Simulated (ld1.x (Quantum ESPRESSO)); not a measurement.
# Which change was made? (Am, TM)

| Quantity | Value |
| --- | --- |
| Element | Am (Z = 95) |
| Generator | ld1.x (Quantum ESPRESSO) 7.5 |
| Type | norm-conserving Troullier–Martins (Kleinman–Bylander form) |
| Functional | LDA (PZ) |
| Relativity | fully relativistic |
| Frozen core | [Xe] 4f14 5d10 |
| Valence charge | 17 |
| Reference configuration | 5f7 6s2 6p6 6d0 7s1.75 7p0.25 |
| Partial waves | 6s (bound): rc 2.15 bohr; 6p (bound): rc 2.60 bohr; 6d (bound, empty): rc 4.00 bohr; 5f (bound): rc 1.65 bohr |
| Local potential | all-electron potential smoothed inside 2.70 bohr (lloc = -2) |
| Core correction | none |

Open shells are filled in proportion to 2j + 1 (rel_dist='average').

Occupied shells without a wave of their own: 7p, 7s. They enter only through the test configuration that unscreens the potential.

Cutoffs, loose and tight: the cutoffs (Ry, on a coarse ladder) from which the occupation-weighted sum of valence levels, in a spherical-Bessel basis at the reference potential, stays within 10 and 1 mRy of its value at 400 Ry. They do not see the model core or the augmentation charge, which bear on the density cutoff. Test errors are all-electron minus pseudo excitation energies from the reference, over the configurations 5f7 6s2 6p6 6d0 7s2 7p0; 5f7 6s2 6p6 6d0 7s1 7p0; 5f7 6s2 6p6 6d0 7s0 7p0; 5f6 6s2 6p6 6d1 7s2 7p0; 5f7 6s2 6p6 6d0.5 7s1.5 7p0; 5f8 6s2 6p6 6d0 7s0 7p0; 5f7 6s2 6p6 6d0 7s0 7p1; variants that change the core or the reference have their own tests. The largest error is taken over the tests solved by every variant that gives reliable tests at all, those not shown here included: 5f7 6s2 6p6 6d0 7s0 7p1; 5f7 6s2 6p6 6d0 7s2 7p0; 5f7 6s2 6p6 6d0.5 7s1.5 7p0; 5f8 6s2 6p6 6d0 7s0 7p0.

The base gives: outcome: generated; bound ghosts: not determined; largest test error (meV): -156.

Problem. After one change the result is: outcome: failed: run_pseudo: Errors in PS-KS equation. Which change was it?
A. all radii scaled by about 0.90 (s 1.94, p 2.34, d 3.60, f 1.48 bohr); local potential all-electron potential smoothed inside 2.42 bohr (lloc = -2)
B. all radii scaled by about 1.12 (s 2.42, p 2.92, d 4.50, f 1.86 bohr); local potential all-electron potential smoothed inside 3.04 bohr (lloc = -2)
C. all radii scaled by about 1.37 (s 2.94, p 3.56, d 5.48, f 2.26 bohr); local potential all-electron potential smoothed inside 3.70 bohr (lloc = -2)
D. all radii scaled by about 1.23 (s 2.64, p 3.20, d 4.92, f 2.02 bohr); local potential all-electron potential smoothed inside 3.32 bohr (lloc = -2)

Solution. B. The others give: all radii scaled by about 1.23 (s 2.64, p 3.20, d 4.92, f 2.02 bohr); local potential all-electron potential smoothed inside 3.32 bohr (lloc = -2) → outcome: generated, misses its reference levels by 0.59 eV; bound ghosts: not determined; largest test error (meV): +1261 | all radii scaled by about 1.37 (s 2.94, p 3.56, d 5.48, f 2.26 bohr); local potential all-electron potential smoothed inside 3.70 bohr (lloc = -2) → outcome: generated, misses its reference levels by 0.92 eV; bound ghosts: not determined; largest test error (meV): +1959 | all radii scaled by about 0.90 (s 1.94, p 2.34, d 3.60, f 1.48 bohr); local potential all-electron potential smoothed inside 2.42 bohr (lloc = -2) → outcome: generated, misses its reference levels by 0.50 eV; bound ghosts: not determined; largest test error (meV): -1228.

Time and hardware: 5 timed runs behind this (1 unconverged or failed) lasted 1.2 to 4.7 s of wall time each (median 4.5 s), on one thread (processor not recorded).
